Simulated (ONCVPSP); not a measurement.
## Scattering properties, ONCV potential for H (Z = 1)

ONCVPSP 4.0.1 input, shortened (lines: element, Z, core and valence counts, functional; n l f; lmax; l rc ep ncon nbas qcut; lloc lpopt rc5 dvloc0; l nproj debl; icmod fcfact rcfact), revPBE, scalar-relativistic:

```
  H 1.00    0    1  -102130      upf
    1    0    1.00
    1
    0    1.55    0.00    3    6    7.20
    1    1.25    0.44    5    8    6.00
    4    5    1.15    1.00
    0    2    2.90
    1    3    2.50
    0    0.00    0.00
```

The phase is arctan(r·R′/R) of the radial function R(r), unwrapped; energies in Ha, scanned from -2 to 5 Ha. A pole is an energy at which the radial function vanishes at the test radius. The pseudo phase is shifted by a multiple of π to meet the all-electron one at the reference energy, and phase errors are pseudo minus all-electron; the curves can meet again beyond the range given. Levels narrower than the energy grid can be missing from the lists of poles.

| channel | radius (bohr) | reference energy (Ha) | poles, all-electron | poles, pseudo | unbroken range about the reference energy with phases within 0.05 rad | phase error 1 Ha above the reference energy (rad) |
| --- | --- | --- | --- | --- | --- | --- |
| s | 1.57 | -0.24 | 0.59 | 0.59 | the whole range | +0.000 |
| p | 1.27 | 0.44 | none | none | the whole range | -0.000 |

Phases in the s channel:

```json
{"E (Ha)": "-1.98", "all-electron": "1.032", "pseudo": "1.032"}
{"E (Ha)": "-1.80", "all-electron": "0.980", "pseudo": "0.981"}
{"E (Ha)": "-1.62", "all-electron": "0.914", "pseudo": "0.915"}
{"E (Ha)": "-1.44", "all-electron": "0.827", "pseudo": "0.827"}
{"E (Ha)": "-1.26", "all-electron": "0.706", "pseudo": "0.707"}
{"E (Ha)": "-1.08", "all-electron": "0.534", "pseudo": "0.534"}
{"E (Ha)": "-0.90", "all-electron": "0.284", "pseudo": "0.284"}
{"E (Ha)": "-0.72", "all-electron": "-0.059", "pseudo": "-0.059"}
{"E (Ha)": "-0.54", "all-electron": "-0.453", "pseudo": "-0.453"}
{"E (Ha)": "-0.36", "all-electron": "-0.800", "pseudo": "-0.800"}
{"E (Ha)": "-0.18", "all-electron": "-1.057", "pseudo": "-1.057"}
{"E (Ha)": "0.00", "all-electron": "-1.237", "pseudo": "-1.237"}
{"E (Ha)": "0.18", "all-electron": "-1.368", "pseudo": "-1.368"}
{"E (Ha)": "0.36", "all-electron": "-1.468", "pseudo": "-1.468"}
{"E (Ha)": "0.54", "all-electron": "-1.551", "pseudo": "-1.550"}
{"E (Ha)": "0.72", "all-electron": "-1.622", "pseudo": "-1.622"}
{"E (Ha)": "0.90", "all-electron": "-1.690", "pseudo": "-1.689"}
{"E (Ha)": "1.08", "all-electron": "-1.756", "pseudo": "-1.756"}
{"E (Ha)": "1.26", "all-electron": "-1.828", "pseudo": "-1.828"}
{"E (Ha)": "1.44", "all-electron": "-1.909", "pseudo": "-1.909"}
{"E (Ha)": "1.62", "all-electron": "-2.009", "pseudo": "-2.008"}
{"E (Ha)": "1.80", "all-electron": "-2.137", "pseudo": "-2.137"}
{"E (Ha)": "1.98", "all-electron": "-2.313", "pseudo": "-2.313"}
{"E (Ha)": "2.16", "all-electron": "-2.563", "pseudo": "-2.563"}
{"E (Ha)": "2.34", "all-electron": "-2.902", "pseudo": "-2.902"}
{"E (Ha)": "2.52", "all-electron": "-3.293", "pseudo": "-3.293"}
{"E (Ha)": "2.70", "all-electron": "-3.641", "pseudo": "-3.641"}
{"E (Ha)": "2.88", "all-electron": "-3.898", "pseudo": "-3.898"}
{"E (Ha)": "3.06", "all-electron": "-4.077", "pseudo": "-4.076"}
{"E (Ha)": "3.24", "all-electron": "-4.202", "pseudo": "-4.201"}
{"E (Ha)": "3.42", "all-electron": "-4.293", "pseudo": "-4.293"}
{"E (Ha)": "3.60", "all-electron": "-4.362", "pseudo": "-4.361"}
{"E (Ha)": "3.78", "all-electron": "-4.416", "pseudo": "-4.415"}
{"E (Ha)": "3.96", "all-electron": "-4.460", "pseudo": "-4.459"}
{"E (Ha)": "4.14", "all-electron": "-4.496", "pseudo": "-4.495"}
{"E (Ha)": "4.32", "all-electron": "-4.527", "pseudo": "-4.526"}
{"E (Ha)": "4.50", "all-electron": "-4.553", "pseudo": "-4.552"}
{"E (Ha)": "4.68", "all-electron": "-4.576", "pseudo": "-4.575"}
{"E (Ha)": "4.86", "all-electron": "-4.597", "pseudo": "-4.596"}
```

Cost: the ONCVPSP run behind this needed 1.7 s of wall time on one thread (processor not recorded).
